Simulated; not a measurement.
System: C3, charge 0, singlet. The singlet is the ground state. C3 (SMILES [C]=C=[C]).
B3LYP-D3(BJ)/def2-TZVP minimum from the program:
```xyz
3

C      0.0000     0.0000    -1.2873
C      0.0000     0.0000     0.0000
C      0.0000     0.0000     1.2873
```

Total energies in cc-pVTZ, 12 correlated electrons, 3 frozen orbitals. UHF or UKS for unpaired electrons; spin-orbit terms are left out. Cores are frozen in correlated methods. No relativity. The restricted determinant of C3 ([C]=C=[C], singlet) is unstable towards broken spin symmetry. UCCSD(T) starts from a broken-symmetry UHF determinant (⟨S²⟩ = 0.42), the other rows from the restricted one.

| method | program | energy (Eh) | minus CCSDT(Q) (mEh) |
|---|---|---|---|
| HF | unnamed code | -113.38966 | 446.06 |
| MP2 | unnamed code | -113.78838 | 47.34 |
| CCSD | unnamed code | -113.80002 | 35.70 |
| CCSD(T) | unnamed code | -113.83244 | 3.28 |
| UCCSD(T) | unnamed code | -113.82950 | 6.22 |
| CCSDT(Q) | unnamed code | -113.83572 | 0.00 |

Rough core times of the program's runs on a shared machine: CCSD(T) under 20 s, UCCSD(T) 50 s, CCSDT(Q) 7 min.
